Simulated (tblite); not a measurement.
Compound: C4H8N2PSi (doublet state).
Z-matrix (Å and degrees, GFN2-xTB geometry), rows numbered from 1:
```
C 
N   1  1.2173
C   2  1.3028  1  153.00
C   3  1.3691  2  131.00  1   109.62
C   4  1.4992  3  105.70  2   174.69
Si  5  1.9271  4   88.97  3    -2.59
N   6  1.7194  3  121.32  2    76.80
P   6  2.2481  3  120.22  2   -57.90
H   1  1.0800  2  122.99  3   169.51
H   4  1.0758  3  128.23  2    -5.79
H   5  1.0907  4  113.54  3  -122.52
H   5  1.0897  4  113.36  3   115.05
H   7  1.0060  6  120.32  3  -110.96
H   7  1.0062  6  120.89  3    36.39
H   8  1.3853  6   93.60  3    58.42
H   8  1.3841  6   94.54  3   -33.94
```

Level: GFN2-xTB in tblite, geometry and Hessian alike; calculated harmonic values, unscaled, isolated species. This tight-binding method is rough: wavenumbers can miss measured ones by several per cent, in bad cases by 10 to 20. Modes of hydrogen on phosphorus can be 10 to 20 % off. One conformer, not necessarily the lowest. Open shells enter through the occupations alone, without spin polarisation, and single modes of such species can be off by tens of per cent.

Harmonic wavenumbers (cm⁻¹): 60.8, 68.3, 90.8, 103.4, 154.4, 174.4, 181.8, 234.2, 267.5, 341.6, 393.8, 405.9, 434.0, 511.7, 567.2, 646.3, 650.1, 685.7, 702.4, 720.4, 733.6, 805.7, 919.9, 933.9, 1012.0, 1043.9, 1140.8, 1146.7, 1185.8, 1210.1, 1455.7, 1490.2, 1492.7, 1983.5, 2292.1, 2375.8, 2949.1, 2978.1, 2983.1, 3102.7, 3475.7, 3519.3.

A = 1840, B = 1000, C = 876.6 MHz; mass 143.019 u (most abundant isotopes); point group C1, symmetry number 1; spin multiplicity 2.

**Question.** What is the zero-point energy?

**Answer.** Half the sum of the wavenumbers: 23813 cm⁻¹ = 284.86 kJ/mol.

**Question.** What is S at 200 K and 1 bar for an ideal gas of classical rigid rotors and harmonic oscillators?

**Answer.** Translation 162.45, rotation 119.20, vibration 95.34, spin (R ln 2) 5.76: S = 382.8 J/(mol K).

**Question.** And Cp and H(200 K) − H(0)?

**Answer.** Cp = 135.27 J/(mol K), of which vibrations give 102.01 (their classical limit is 42 R = 349.2); H(200 K) − H(0) = 17.20 kJ/mol without the zero-point energy, 10.55 from vibrations.

**Question.** How do the functions run with temperature in this model?

**Answer.** 
| T (K) | S (J/(mol K)) | Cp (J/(mol K)) | H − H(0) (kJ/mol) | G − H(0) (kJ/mol) | ln q(vib) |
| --- | --- | --- | --- | --- | --- |
| 150 | 347.2 | 113.0 | 10.99 | -41.08 | 3.52 |
| 250 | 415.2 | 156.2 | 24.50 | -79.31 | 6.69 |
| 298.15 | 444.3 | 174.6 | 32.47 | -100.01 | 8.18 |
| 400 | 500.4 | 207.6 | 52.00 | -148.18 | 11.21 |
| 600 | 593.8 | 252.7 | 98.37 | -257.93 | 16.74 |
| 900 | 704.8 | 294.1 | 180.92 | -453.44 | 24.01 |

q(vib) and H(0) count from the zero-point level.

**Question.** Which modes carry the vibrational entropy at 200 K?

**Answer.** 60.8 cm⁻¹: 15.26; 68.3 cm⁻¹: 14.31; 90.8 cm⁻¹: 12.00; 103.4 cm⁻¹: 10.96; 154.4 cm⁻¹: 7.86; 174.4 cm⁻¹: 6.95 J/(mol K); the other 36 give 28.01 together.

**Question.** Blend soft modes into free rotors: weight 1/[1 + (100 cm⁻¹/ν̃)⁴] for the oscillator and the rest for a rotor with moment μB/(μ + B), μ = h/(8π²ν), B = 10⁻⁴⁴ kg m². What vibrational entropy results?

**Answer.** 90.07 J/(mol K) in place of 95.34, which changes −T·S at 200 K by +1.05 kJ/mol.

**Question.** What must be added to the electronic energy to get the Gibbs energy at 200 K and 1 bar?

**Answer.** ZPE + [H(200 K) − H(0)] − T·S = 284.86 + 17.20 − 76.55 = 225.51 kJ/mol.

Hindered rotation and anharmonicity are outside this model. Other conformers, if any are populated, would add a mixing term that is left out. The structure is chiral; the term R ln 2 for an equal mix with its mirror image is left out.

Cost: the GFN2-xTB harmonic vibrations run behind this (16 atoms in its input) took 0.57 s on one thread of Arm Neoverse V2. The host was shared with other jobs, which can slow a run.
